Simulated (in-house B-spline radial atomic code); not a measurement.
The outermost shell (largest non-relativistic mean radius) with and without relativity; Dirac values are averaged over j. Computed with a B-spline radial code for spherical atoms: non-relativistic Hartree-Fock and Dirac-Hartree-Fock, averages of the configuration (point nuclei without relativity, finite nuclei with it).

| ion | configuration | outermost shell | radius non-relativistic (bohr) | radius Dirac (bohr) | radius change (%) | level non-relativistic (eV) | level Dirac (eV) | spin-orbit splitting (eV) |
| --- | --- | --- | --- | --- | --- | --- | --- | --- |
| C4+ | 1s2 | 1s | 0.26676 | 0.2666 | -0.058596 | -392.304 | -392.47 | - |
| Ge4+ | [Ar] 3d10 | 3d | 0.70783 | 0.71032 | 0.35203 | -93.033 | -92.397 | 0.65869 |
| As4+ | [Ar] 3d10 4s1 | 4s | 1.7356 | 1.7111 | -1.4119 | -60.913 | -61.803 | - |
| Cs4+ | [Kr] 4d10 5s2 5p3 | 5p | 1.893 | 1.8696 | -1.2398 | -55.748 | -56.232 | 2.166 |
| Eu4+ | [Xe] 4f5 | 5p | 1.5375 | 1.5051 | -2.1067 | -71.456 | -72.811 | 4.8876 |
| Er4+ | [Xe] 4f10 | 5p | 1.4313 | 1.3902 | -2.8717 | -76.685 | -78.864 | 6.7434 |
| Yb4+ | [Xe] 4f12 | 5p | 1.3944 | 1.3498 | -3.1958 | -78.674 | -81.235 | 7.6182 |
| Os4+ | [Xe] 4f14 5d4 | 5d | 1.514 | 1.5337 | 1.3045 | -56.011 | -54.553 | 1.2944 |
| Po4+ | [Xe] 4f14 5d10 6s2 | 6s | 2.1288 | 1.9188 | -9.8615 | -50.824 | -57.016 | - |
| Pa4+ | [Rn] 5f1 | 6p | 1.84 | 1.7646 | -4.0965 | -60.596 | -62.997 | 9.8771 |
| Pu4+ | [Rn] 5f4 | 6p | 1.7464 | 1.6568 | -5.1298 | -64.112 | -67.832 | 12.378 |
| No4+ | [Rn] 5f12 | 6p | 1.5681 | 1.4502 | -7.5185 | -71.535 | -78.809 | 20.754 |

Timing: 24 timed runs behind this took 0.01 to 2 s of wall time each (median 0.21 s), on one thread (processor not recorded).
